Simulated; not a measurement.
U II, configuration [Rn] 5f3 7s1.75 7p0.25 (fractional occupations, a model configuration).

Method: scalar-relativistic Kohn-Sham, OLYP, spin-polarised, spherical densities, finite nucleus; open shells are filled with parallel spins first (spin-orbit coupling, left out, can overturn this in heavy ions); Fermi nuclear charge, rms radius 5.8571 fm; computed with a radial shooting solver on a logarithmic mesh with Libxc functionals.

Energy parts (hartree):
| part | energy |
|---|---|
| total | -27970.2793 |
| kinetic | 32845.2923 |
| electron-nucleus | -70729.4501 |
| Hartree | 10394.7002 |
| exchange-correlation | -480.8217 |

Orbitals (lengths in bohr, moments of r in powers of bohr; r(max) is where P^2 peaks):
| orbital | occ. | eigenvalue (hartree) | r(max) |
|---|---|---|---|
| 1s up | 1 | -4259.818 | 0.008132 |
| 1s down | 1 | -4259.818 | 0.008132 |
| 2s up | 1 | -797.1917 | 0.04832 |
| 2s down | 1 | -797.1914 | 0.04832 |
| 2p up | 3 | -662.9791 | 0.04127 |
| 2p down | 3 | -662.9788 | 0.04127 |
| 3s up | 1 | -201.5862 | 0.1367 |
| 3s down | 1 | -201.5761 | 0.1367 |
| 3p up | 3 | -164.2993 | 0.1395 |
| 3p down | 3 | -164.2887 | 0.1395 |
| 3d up | 5 | -131.8458 | 0.1140 |
| 3d down | 5 | -131.8375 | 0.1139 |
| 4s up | 1 | -51.59633 | 0.3044 |
| 4s down | 1 | -51.58920 | 0.3045 |
| 4p up | 3 | -39.40224 | 0.3253 |
| 4p down | 3 | -39.39608 | 0.3253 |
| 4d up | 5 | -27.09996 | 0.3283 |
| 4d down | 5 | -27.09324 | 0.3284 |
| 4f up | 7 | -14.05148 | 0.2851 |
| 4f down | 7 | -14.04121 | 0.2851 |
| 5s up | 1 | -11.70315 | 0.6331 |
| 5s down | 1 | -11.66959 | 0.6327 |
| 5p up | 3 | -7.93516 | 0.7035 |
| 5p down | 3 | -7.88969 | 0.7027 |
| 5d up | 5 | -3.96206 | 0.7964 |
| 5d down | 5 | -3.90185 | 0.7945 |
| 6s up | 1 | -2.07627 | 1.347 |
| 6s down | 1 | -2.00603 | 1.351 |
| 6p up | 3 | -1.15915 | 1.603 |
| 6p down | 3 | -1.10536 | 1.614 |
| 5f up | 3 | -0.43746 | 1.058 |
| 5f down | 0 | -0.37163 | 1.054 |
| 7s up | 1 | -0.36708 | 3.283 |
| 7s down | 0.75 | -0.34494 | 3.317 |
| 6d up | 0 | -0.33271 | 2.256 |
| 6d down | 0 | -0.30368 | 2.292 |
| 7p up | 0.25 | -0.21355 | 4.262 |
| 7p down | 0 | -0.20237 | 4.459 |

The highest occupied level is 7p up at -5.811 eV. The configuration is held as typed, so some empty levels lie below it. The density falls to 0.001 e/bohr^3 at r = 5.02 bohr. Summed over all electrons, <r^2> = 86.55 bohr^2, which gives a Langevin (diamagnetic) susceptibility term of -68.5 x 10^-6 cm^3/mol. The spin density at the nucleus is 51.16 e/bohr^3 (1s 0.14, 2s -0.81, 3s -6.10, 4s 5.53, 5s -26.60, 6s 23.71, 7s 55.29). Spin moment in Bohr magnetons: 3.5.

Run time: the run behind this needed 0.39 s (wall time) on one thread (processor not recorded).
